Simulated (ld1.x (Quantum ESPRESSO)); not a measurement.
**Pseudopotential generation for Cu: ultrasoft, PBE, scalar-relativistic.**

| Quantity | Value |
| --- | --- |
| Element | copper (Cu) |
| Generator | ld1.x (Quantum ESPRESSO) 7.5 |
| Type | ultrasoft |
| Functional | PBE |
| Relativity | scalar-relativistic |
| Frozen core | [Ar] |
| Valence charge | 11 |
| Reference configuration | 3d9 4s2 4p0 |
| Partial waves | 4s (bound): rcut 1.90, rcutus 2.25 bohr; 4s channel at 1.6 Ry: rcut 1.90, rcutus 2.25 bohr; 4p (bound, empty): rcut 2.85, rcutus 3.65 bohr; 4p channel at 0.35 Ry: rcut 2.85, rcutus 3.65 bohr; 3d (bound): rcut 1.00, rcutus 1.35 bohr; 3d channel at 0.55 Ry: rcut 1.00, rcutus 1.35 bohr |
| Local potential | all-electron potential smoothed inside 2.20 bohr (lloc = -1) |
| Core correction | none |
| Augmentation charge | PSQ, radius 1.10 bohr |

Q: Does the generator finish with these settings?

A: Yes, a potential is produced and its reference levels are reproduced.

Q: Estimate the cutoffs (Ry, on a coarse ladder) from which the occupation-weighted sum of valence levels, in a spherical-Bessel basis at the reference potential, stays within 10 and 1 mRy of its value at 400 Ry.

A: 60 Ry and 100 Ry.

Q: Does the potential have ghost states?

A: No extra level below or beside the all-electron valence levels (s, p, d, f tested).

Q: Is the overlap operator S = 1 + Σ q|β⟩⟨β| positive definite (Bessel basis up to 400 Ry)?

A: Yes: its lowest eigenvalue is 0.42 (s channel).

Q: Which valence shell sets the plane-wave cutoff?

A: 3d: its level needs 70 Ry to come within 1 mRy, against 6 Ry for 4s.

Q: Tests: 3d10 4s1 4p0; 3d10 4s0 4p0; 3d9 4s0 4p0; 3d8 4s0 4p0; 3d9 4s1 4p1; 3d9 4s1 4p0; 3d10 4s0.5 4p0. Which has the largest error in its energy relative to the reference configuration, and how large is it?

A: 3d9 4s0 4p0, with +92 meV (all-electron minus pseudo) on +27.51 eV.

The calculation behind this needed 1.3 s of wall time on one thread (processor not recorded).
